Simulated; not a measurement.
Reaction (ligand exchange at the Al–C bond): `C[CH2][AlH][CH]=N` + NH₃ → `N=[CH][AlH][NH2]` + ethane

Computed with an electronic-structure code on PBE0-D4/def2-TZVP structures; ΔE is electronic, products minus reactants. CBS: MP2 limit from def2 TZ/QZ plus the TZ coupled-cluster correction, frozen cores. This one scheme is used for every species. DFT in def2-TZVPP. Each species was taken in one conformer, which may not be the lowest.

`C[CH2][AlH][CH]=N`:

Cartesian coordinates in Å:
```
C -1.510 -0.658 -0.672
C -0.800 -0.570 0.686
Al 1.154 -0.552 0.516
C 1.937 1.168 -0.095
N 1.231 2.217 -0.280
H -2.599 -0.654 -0.563
H -1.250 -1.575 -1.209
H -1.250 0.180 -1.326
H -1.102 -1.412 1.317
H -1.135 0.331 1.216
H 2.072 -1.823 0.787
H 3.007 1.309 -0.307
H 0.245 2.039 -0.069
```

NH₃:

Z-matrix (Å, degrees):
```
N
H 1 1.013
H 1 1.013 2 107.1
H 1 1.013 2 107.1 3 -114.5
```

`N=[CH][AlH][NH2]`:

Cartesian coordinates in Å:
```
N 0.386 -2.202 -0.585
C -0.335 -1.194 -0.279
Al 0.668 0.473 0.063
N -0.253 1.916 0.508
H -0.175 -3.044 -0.752
H -1.433 -1.290 -0.220
H 2.239 0.561 -0.045
H 0.156 2.815 0.705
H -1.254 1.965 0.604
```

`CC`:

```xyz
8

C     0.034   -0.514    0.557
C    -0.034    0.514   -0.557
H    -0.900   -0.551    1.123
H     0.219   -1.517    0.164
H     0.836   -0.285    1.263
H     0.900    0.551   -1.123
H    -0.219    1.517   -0.164
H    -0.836    0.285   -1.263
```

```tsv
level	ΔE (kJ/mol)	difference from CCSD(T)/CBS
B97M-V	-120.2	-3.7
PBE0-D4	-111.9	4.6
CAM-B3LYP-D4	-123.1	-6.6
ωB97X-V	-117.2	-0.7
B2PLYP	-123.7	-7.2
PBE	-113.8	2.7
revPBE	-114.4	2.1
PBE0	-115.4	1.1
r2SCAN0	-120.2	-3.7
BHLYP	-128.1	-11.6
HF/def2-SVP	-135.5	-19.0
CCSD/def2-SVP	-128.9	-12.4
MP2/def2-TZVPP	-118.4	-1.9
SCS-MP2/def2-TZVPP	-121.4	-4.9
SCS-MP2/def2-QZVPP	-121.3	-4.8
MP2/CBS(def2)	-117.7	-1.2
CCSD(T)/CBS	-116.5	0
```

(1) What do rigid-rotor, harmonic-oscillator terms from PBE0-D4/def2-TZVP frequencies (298.15 K, 1 bar) make of the CCSD(T)/CBS value? (Estimate.)

Largest T1 diagnostic among the species: 0.012.

## Answers

(1) The calculation gave: ΔZPE = +3.2 kJ/mol, ΔH = -116.0 kJ/mol, ΔS = -8 J/(mol·K), ΔG = -113.8 kJ/mol. Modes under 50 cm⁻¹ make the entropy rough.

Leaving LDA and LC-ωPBE aside and taking each functional with its dispersion term where it has one, the values, not all of them listed here, spread over 15.0 kJ/mol, from B2PLYP to revPBE-D4. From BLYP to BHLYP (50 % exact exchange), in def2-TZVPP and without D4, ΔE moves by −3.1 kJ/mol. The D4 term adds +5.8 kJ/mol with B3LYP and +3.5 kJ/mol with PBE0; it sums over pairs of atoms, weighted by their polarisabilities, and B3LYP, whose exchange is more repulsive, gets the larger term.

CCSD(T)/CBS has its own doubt, a few kJ/mol and more with outer-core shells, so smaller differences from it don't rank the levels.

B3LYP here is the variant with VWN-RPA as its local correlation; programs differ in this.

Wall times of runs on species here (4 to 13 atoms): revPBE-D4/def2-TZVPP single point (4 runs), 0.56 to 1.6 s each on 2 to 4 threads; PBE-D4/def2-TZVPP single point (4 runs), 0.75 to 2 s each on 2 to 4 threads; CCSD(T)/def2-SVP single point (4 runs), 0.5 to 2.1 s each on 2 to 4 threads; wB97X-V/def2-TZVPP single point (4 runs), 1.9 to 7 s each on 2 to 4 threads; MP2/def2-QZVPP single point (2 runs), 11 to 15 s each on 2 to 4 threads; CCSD(T)/def2-QZVPP single point (2 runs), 10 s to 4.8 min each on 2 threads. They ran on various AMD EPYC and Arm Neoverse processors (where recorded). Some hosts were shared, so the times are rough. The program was a development build.
